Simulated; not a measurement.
Q: Calculated with a radial shooting solver on a logarithmic mesh with Libxc functionals: Dirac Kohn-Sham, PBEsol, spin-unpolarised, spherical densities, finite nucleus; open shells are shared between the two j in proportion to 2j + 1; Fermi nuclear charge, rms radius of each element as measured or else 0.836 A^(1/3) + 0.57 fm. Each species is in its NIST ground configuration. Rank At, Hf, Os, Au, W, Rn, Tl, Ir, Ta, Hg, Po, Pt, Bi, Pb, Re by Delta-SCF ionisation energy (eV), largest first.

A: Rn 12.043, Hg 10.746, At 10.738, Ir 9.933, Os 9.627, Au 9.450, Po 9.428, Re 9.295, Pt 9.235, W 8.927, Ta 8.507, Bi 8.098, Pb 6.723, Hf 6.544, Tl 5.257.

Timing: 30 timed runs behind this needed 0.14 to 0.18 s of wall time each (median 0.16 s), on one thread (processor not recorded).
